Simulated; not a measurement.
Pd(allyl)(malonaldehydate) (C6H8O2Pd). Total charge 0; singlet. Geometry PBE-D4/def2-SVP; atoms count from 1.

```xyz
17

C    -1.334    2.108   -0.279
C    -1.936    1.167   -1.164
C    -1.111    0.589   -2.173
C     1.502   -2.063    0.222
C     1.776   -1.666    1.545
C     1.267   -0.508    2.167
O     0.756   -1.498   -0.643
O     0.475    0.369    1.693
Pd   -0.282    0.266   -0.247
H    -0.584    2.827   -0.653
H    -1.865    2.409    0.638
H    -2.910    0.711   -0.913
H    -0.346    1.198   -2.686
H    -1.469   -0.292   -2.729
H     2.005   -2.997   -0.131
H     2.456   -2.299    2.134
H     1.600   -0.321    3.218
```

In the def2 sets Pd takes a core potential; there is no spin–orbit coupling. The restricted singlet is unstable towards broken spin symmetry in Hartree–Fock (as tested in another run); at PBE0-D4/def2-TZVP this wasn't settled. No other spin state of charge 0 was run.

(1) Estimate the Mulliken populations from the PBE0/def2-TZVP orbitals of the program.

(2) And the Mayer bond orders between bonded heavy atoms (over 0.3)?

Results:

(1) 
| atom | charge (e) | d electrons |
| --- | --- | --- |
| C1 | -0.21 | – |
| C2 | -0.26 | – |
| C3 | -0.21 | – |
| C4 | 0.21 | – |
| C5 | -0.30 | – |
| C6 | 0.21 | – |
| O7 | -0.46 | – |
| O8 | -0.46 | – |
| Pd9 | 0.45 | 8.76 |
| H10 | 0.14 | – |
| H11 | 0.14 | – |
| H12 | 0.14 | – |
| H13 | 0.14 | – |
| H14 | 0.14 | – |
| H15 | 0.11 | – |
| H16 | 0.12 | – |
| H17 | 0.11 | – |
Mulliken values and Mayer orders depend strongly on the basis.

(2) C1–Pd9 0.63 (2.12 Å); C2–Pd9 0.46 (2.10 Å); C3–Pd9 0.63 (2.12 Å); O7–Pd9 0.39 (2.08 Å); O8–Pd9 0.39 (2.08 Å); C1–C2 1.33 (1.43 Å); C2–C3 1.33 (1.43 Å); C4–C5 1.37 (1.41 Å); C4–O7 1.48 (1.27 Å); C5–C6 1.37 (1.41 Å); C6–O8 1.48 (1.27 Å).
